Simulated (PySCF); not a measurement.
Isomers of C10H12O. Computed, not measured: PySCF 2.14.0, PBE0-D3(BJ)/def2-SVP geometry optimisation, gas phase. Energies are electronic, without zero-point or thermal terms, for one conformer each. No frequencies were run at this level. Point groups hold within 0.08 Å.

Question: Order them by energy at this level, lowest first, and give relative energies in kcal/mol.
A. `[CH3:1][O:2][c:3]1[c:4]([CH3:5])[cH:6][cH:7][c:8]2[c:9]1[CH2:10][CH2:11]2` with C1–O2–C3–C4 -179°
B. `[CH2:1]=[C:2]([c:3]1[cH:4][cH:5][cH:6][cH:7][cH:8]1)[C@H:9]([CH3:10])[OH:11]` with C1–C2–C3–C4 -43°, C1–C2–C9–C10 125°, C2–C9–O11–H 70°
C. `[CH3:1][CH2:2][CH2:3][c:4]1[cH:5][cH:6][c:7]([CH:8]=[O:9])[cH:10][cH:11]1` with C1–C2–C3–C4 -64°, C2–C3–C4–C5 99°, C6–C7–C8–O9 179° (4-propylbenzaldehyde)

Answer: C (0.0), B (16.7), A (25.7).

As drawn, the lowest has a C=O bond, which the highest lacks; the highest has a four-membered ring, which the lowest lacks.

| SMILES | E (Eh) | E rel (kcal/mol) | dipole (D) | point group | A, B, C (MHz) |
| --- | --- | --- | --- | --- | --- |
| CCCc1ccc(C=O)cc1 | -462.66013 | 0.0 | 3.71 | C1 | 2859, 539.6, 511.2 |
| C=C(c1ccccc1)[C@H](C)O | -462.63346 | 16.7 | 1.57 | C1 | 2374, 684.6, 608.2 |
| COc1c(C)ccc2c1CC2 | -462.61916 | 25.7 | 1.67 | Cs | 1493, 1187, 672.7 |

Time and hardware: 3 timed runs behind this (PBE0-D3(BJ)/def2-SVP geometry optimisation; inputs of 23 atoms) took 2.3 to 6.3 min of wall time each, on one thread of Arm Neoverse N1 or Intel Xeon Platinum 8488C (where recorded). Some hosts were shared, so the times are rough.
